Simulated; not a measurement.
Reactions of `O[SiH2]C[SiH2]O`.

Gas-phase electronic energies from the program, PBE0-D4/def2-TZVP geometries. CCSD(T)/CBS is the MP2 limit (def2-TZVPP, def2-QZVPP) plus CCSD(T) − MP2 in def2-TZVPP, frozen cores. This one scheme is used for every species. DFT in def2-TZVPP. B3LYP here is the variant with VWN-RPA as its local correlation; programs differ in this. No spin–orbit coupling; open shells (•) take unrestricted orbitals. def2 core potentials past Kr. For Se, Sn outer-core shells are correlated without core-valence functions, which leaves a few kJ/mol of doubt a bond. Scalar relativity is left out up to krypton. One conformer a species, not always the lowest.

| reaction | CCSD(T)/CBS(def2) (eV) |
| --- | --- |
| `O[SiH2]C[SiH2]O` → `OC[SiH2][SiH2]O` | 2.51 |
| `O[SiH2]C[SiH2]O` → `[CH2][SiH2]O`• + `O[SiH2]`• | 4.28 |
| `O[SiH2]C[SiH2]O` + `BN` → `BN[SiH2]O` + `C[SiH2]O` | -0.37 |
| `O[SiH2]C[SiH2]O` + `[SiH3][SeH]` → `O[SiH2][Se][SiH3]` + `C[SiH2]O` | ? |
| `O[SiH2]C[SiH2]O` + `[CH3][SnH3]` → `[CH3][SnH2][SiH2]O` + `C[SiH2]O` | 0.06 |
| `O[SiH2]C[SiH2]O` + CH₄ → `C[SiH2]C[SiH2]O` + H₂O | ? |
| `O[SiH2]C[SiH2]O` → `OC[SiH2]O` + `[SiH2]` | 4.82 |
| `O[SiH2]C[SiH2]O` → `C[SiH2]O` + `O[SiH]` | 2.16 |
| `O[SiH2]C[SiH2]O` + `N[Si](O)(Cl)Cl` → `O[SiH2]N[Si](O)(Cl)Cl` + `C[SiH2]O` | -0.57 |
| `O[SiH2]C[SiH2]O` + `N=CF` → `O[SiH2]/N=C/F` + `C[SiH2]O` | ? |

Question: Fill in the missing values. (An estimate is asked.)

Answer: Computed: `O[SiH2]C[SiH2]O` + `[SiH3][SeH]` → `O[SiH2][Se][SiH3]` + `C[SiH2]O`: -0.55 eV; `O[SiH2]C[SiH2]O` + CH₄ → `C[SiH2]C[SiH2]O` + H₂O: +1.13 eV; `O[SiH2]C[SiH2]O` + `N=CF` → `O[SiH2]/N=C/F` + `C[SiH2]O`: -0.41 eV.

Largest T1 diagnostic: 0.016, for `O[SiH]`.

Wall times of runs on species here (3 to 15 atoms): PBE0-D4/def2-TZVPP single point (21 runs), 0.2 to 12 s each on 2 to 4 threads, plus one NVIDIA H100 GPU for 3 of the runs; PBE0-D4/def2-TZVP vibrational analysis (15 runs), 0.8 s to 3.7 min each on 2 to 4 threads. They ran on various AMD EPYC, Arm Neoverse and Intel Xeon processors (where recorded). Some hosts and some GPUs were shared with other jobs. The program was a development build.
